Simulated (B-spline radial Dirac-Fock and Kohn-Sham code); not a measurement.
EELS cross sections of the Cf N7 (4f7/2) edge

System: the Cf atom in the configuration [Rn] 5f10 7s2. The computed values come from a radial B-spline solver: the first Born approximation with generalised oscillator strengths from a Dirac-Hartree-Slater potential (longitudinal and transverse terms; continuum final states only, so no white lines or fine structure). The edge is taken at 520.0 eV (tabulated value).

Input file task.json (cfg lists n, l and occupation; rrms is the nuclear radius in fm):

```json
{"items": [{
  "Z": 98,
  "q": 0,
  "cfg": [[1, 0, 2], [2, 0, 2], [2, 1, 6], [3, 0, 2], [3, 1, 6], [3, 2, 10], [4, 0, 2], [4, 1, 6], [4, 2, 10], [4, 3, 14], [5, 0, 2], [5, 1, 6], [5, 2, 10], [5, 3, 10], [6, 0, 2], [6, 1, 6], [7, 0, 2]],
  "A": 251,
  "rrms": 5.8435,
  "do": "eels",
  "beams": [[60, 20], [60, 50], [80, 20], [80, 50], [100, 100], [120, 20], [120, 50], [200, 5], [200, 10], [200, 20], [200, 100], [300, 10], [300, 50], [300, 100]],
  "edges": {"N7": 520.0}
}]}
```

Command: `python xray2_run.py task.json out`

Partial cross sections σ(β, Δ) in barn, integrated over a window Δ above the edge and up to the collection semi-angle β, for parallel illumination:

```tsv
E₀ (kV)	β (mrad)	Δ = 25 eV	Δ = 50 eV	Δ = 100 eV	Δ = 200 eV	Δ = 300 eV
60	20	129	299	1880	9920	16600
60	50	244	580	3000	15200	26000
80	20	121	283	1770	9390	15800
80	50	218	521	2630	13300	22800
100	100	240	580	2630	12700	21800
120	20	112	261	1600	8500	14500
120	50	185	445	2190	10900	18800
200	5	42.6	98.5	675	3610	6000
200	10	67.8	158	1040	5650	9560
200	20	?	?	?	?	?
200	100	163	392	1820	8900	15300
300	10	67.6	158	1020	5550	9480
300	50	131	316	1520	7570	13100
300	100	136	327	1550	7620	13100
```

Task: Give the row for 200 kV and 20 mrad.

Result: 102 b for 25 eV, 241 b for 50 eV, 1410 b for 100 eV, 7470 b for 200 eV, 12800 b for 300 eV.
